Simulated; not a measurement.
Species: Pu II. Configuration: [Rn] 5f6 7s1. Method: Dirac Kohn-Sham, LDA (Slater exchange, Perdew-Wang correlation), spin-unpolarised, spherical densities, point nucleus; open shells are shared between the two j in proportion to 2j + 1; computed with a radial shooting solver on a logarithmic mesh with Libxc functionals.

Normalised radial functions P(r) = r R(r) (large component), r in bohr:

r	5d5/2	7s1/2	5f7/2
0.001178	0.0000	0.0271	0.0000
0.001622	0.0001	0.0323	0.0000
0.002233	0.0002	0.0377	0.0000
0.003051	0.0004	0.0425	0.0000
0.004202	0.0010	0.0456	0.0000
0.005786	0.0024	0.0452	0.0000
0.007968	0.0056	0.0387	0.0000
0.01089	0.0128	0.0239	0.0002
0.01499	0.0288	-0.0012	0.0005
0.02065	0.0616	-0.0334	0.0016
0.0282	0.1218	-0.0612	0.0046
0.03884	0.2241	-0.0664	0.0130
0.05349	0.3627	-0.0286	0.0341
0.07366	0.4833	0.0451	0.0811
0.1006	0.4623	0.0957	0.1664
0.1386	0.1625	0.0484	0.2945
0.1908	-0.3658	-0.0824	0.4155
0.2607	-0.7052	-0.1264	0.4195
0.3591	-0.3909	0.0288	0.1993
0.4945	0.5007	0.1879	-0.2286
0.6809	1.1962	0.0607	-0.6661
0.9303	1.1441	-0.2228	-0.8768
1.281	0.6275	-0.2668	-0.8170
1.764	0.2029	0.0571	-0.6006
2.41	0.0381	0.4480	-0.3749
3.319	0.0033	0.6064	-0.1975
4.571	0.0001	0.4605	-0.0858
6.295	0.0000	0.2045	-0.0276
8.6	0.0000	0.0500	-0.0059
11.84	0.0000	0.0053	-0.0006

5d5/2: eigenvalue -107.89 eV, 2 radial nodes at r = 0.154, 0.418 bohr, <r> = 0.857 bohr, 90 % of the charge inside 1.25 bohr. 7s1/2: eigenvalue -9.227 eV, 6 radial nodes at r = 0.0148, 0.0612, 0.157, 0.344, 0.728, 1.69 bohr, <r> = 3.73 bohr, 90 % of the charge inside 5.38 bohr. 5f7/2: eigenvalue -7.794 eV, 1 radial node at r = 0.422 bohr, <r> = 1.45 bohr, 90 % of the charge inside 2.42 bohr.

Cost: the run behind this needed 0.31 s of wall time on one thread (processor not recorded).
